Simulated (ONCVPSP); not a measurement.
# Plane-wave convergence, ONCV potential for francium (Fr)

```
Element                 : francium (Fr)
Generator               : ONCVPSP 4.0.1
Type                    : optimised norm-conserving Vanderbilt (ONCV)
Functional              : PBE
Relativity              : scalar-relativistic
Frozen core             : [Xe] 4f14 5d10
Valence charge          : 9
Reference configuration : 6s2 6p6 7s1
Partial waves           : 6s+7s: rc 3.48 bohr, ncon 4, nbas 7, qcut 4.6 1/bohr, 3 projectors, debl 0.8 Ha; 6p: rc 4.10 bohr, ncon 4, nbas 7, qcut 3.8 1/bohr, 1 projector; d scattering state at 0.07 Ha: rc 3.36 bohr, ncon 4, nbas 7, qcut 3.3 1/bohr, 2 projectors, debl 2.6 Ha; f scattering state at 0.19 Ha: rc 4.28 bohr, ncon 3, nbas 6, qcut 3.3 1/bohr, 2 projectors, debl 3.3 Ha
Local potential         : polynomial inside 2.40 bohr (lpopt 5, dvloc0 6 Ha)
Core correction         : none
```

In the d channel the program set the typed energies aside and used 0.050, 2.650 Ha.

**Question.** For each optimised wave give the share of its norm inside rc, the residual kinetic energy above qcut (Ha) and the cutoffs (Ha) for errors of 10, 1, 0.1 and 0.01 mHa per electron.

**Answer.**

```tsv
wave	norm inside rc	residual KE	10 mHa	1 mHa	0.1 mHa	0.01 mHa
6s	0.991	6.3e-09	1.7	4.8	6.5	7.7
7s	0.129	5.4e-09	1.2	4.3	6.3	7.7
s projector 3	0.328	2.6e-08	4.3	6.6	8.1	8.8
6p	0.973	2.8e-09	2.5	3.5	4.4	5.1
d projector 1	0.448	2.3e-06	1.9	2.8	3.5	4.2
d projector 2	0.236	3.6e-03	4.4	7.4	18.7	22.2
f projector 1	0.422	1.4e-05	3.1	4.0	5.0	6.2
f projector 2	0.192	2.9e-03	4.9	6.7	10.7	16.8
```

The occupied waves need 4.8 Ha and 6.5 Ha for 1 and 0.1 mHa.

Run time: the ONCVPSP run behind this took 5.4 s (wall time) on one thread (processor not recorded).
